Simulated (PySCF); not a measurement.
Input for PySCF:
```python
from pyscf import gto, scf, dft

mol = gto.Mole()
mol.atom = '''
    Cl   -0.52382962   -1.71635521   -0.35222265
    Ge    0.50980526    0.01171883    0.42282189
    Cl   -0.54790634    1.69400340   -0.41771353
    H     1.90574293    0.00497817   -0.44138541
'''
mol.basis = 'cc-pvtz'
mol.spin = 1
mol.verbose = 5
mol.build()

mf = dft.UKS(mol)
mf.xc = 'mn15'
mf = mf.density_fit(auxbasis='def2-universal-jkfit')
mf.kernel()
mf.analyze()
```

Question: Give the total energy at the level DF-MN15/cc-pVTZ in PySCF.

Answer: -2998.2262 Eh

Question: Give the number of basis functions at the level DF-MN15/cc-pVTZ.

Answer: 125

Question: Give the <S^2> at the level DF-MN15/cc-pVTZ.

Answer: 0.753

These values belong to the state on which the SCF converged, which isn't shown to be the lowest.

Question: Roughly what does it cost on one core?

Answer: around 20 core-seconds (rough).
